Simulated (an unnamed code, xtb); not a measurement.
## Relative energy of two conformers of FGeH3OSi

Structure X is `F[SiH2][O][GeH]`, a singlet and structure Y is `F[SiH2][O][GeH]`, a singlet. Both are isolated molecules in the gas phase, relaxed with PBE0-D4/def2-SVP.

X (Å):

```xyz
7

F     0.2480    2.9864   -0.4441
Ge    3.1896    0.7549   -0.7392
O     1.5436    0.6790   -0.0215
Si    0.1427    1.5096    0.2167
H    -0.9747    0.7984   -0.4561
H    -0.0853    1.6881    1.6737
H     3.0499    2.2561   -1.3080
```

Y (Å):

```xyz
7

F     1.6114    2.1246    0.6113
Ge    2.1009   -1.6001   -0.5524
O     0.9250   -0.2510   -0.3665
Si    0.9368    1.3744   -0.6577
H    -0.4620    1.8551   -0.7764
H     1.7684    1.6934   -1.8497
H     3.2143   -0.7208   -1.3312
```

Estimate which is lower in electronic energy at CCSD(T)/def2-SVP + ΔMP2/def2-TZVPP, and by roughly how much.

Too close to call at this level: CCSD(T)/def2-SVP + ΔMP2/def2-TZVPP gives E(Y) − E(X) = −2.43 kJ/mol.

The same difference at several levels:

| level | geometry | E(Y) − E(X) (kJ/mol) | departure from the last row (kJ/mol) | job, with rough time for the two |
| --- | --- | --- | --- | --- |
| PBE0-D4/def2-SVP | PBE0-D4/def2-SVP | −0.83 | +1.60 | optimisation, 44 s |
| HF/def2-SVP | PBE0-D4/def2-SVP | +0.86 | +3.28 | part of the CCSD(T) run |
| MP2/def2-SVP | PBE0-D4/def2-SVP | −1.52 | +0.90 | part of the CCSD(T) run |
| CCSD(T)/def2-SVP | PBE0-D4/def2-SVP | −1.34 | +1.08 | single point |
| CCSD(T)/def2-SVP + ΔMP2/def2-TZVPP | PBE0-D4/def2-SVP | −2.43 |  | single point, 15 s |

The largest departure from CCSD(T)/def2-SVP + ΔMP2/def2-TZVPP is that of HF/def2-SVP, 3.28 kJ/mol. Levels run at GFN2-xTB geometries aren't shown. The last row adds to CCSD(T) the change of the MP2 difference between the two basis sets, here −1.08 kJ/mol.

With harmonic frequencies from PBE0-D4/def2-SVP (ideal gas, rigid rotor, one conformer each, 298.15 K, 1 atm): on the last row, ΔE + ΔZPE = −2.25 kJ/mol. A mode under 50 cm⁻¹ makes harmonic enthalpies and free energies unreliable, so none is given.

The correlated steps freeze 16 core orbitals; the filled d shell of Ge is correlated, in a basis made for valence electrons. Programs: unnamed code; the last row on 2 threads of Intel(R) Xeon(R) 6975P-C (Granite Rapids) on a shared host.

Timing: 14 timed runs behind this (inputs of 7 atoms), on 2 threads of Intel Xeon 6975P-C (Granite Rapids). The machines were shared, and the unnamed code was a development build.
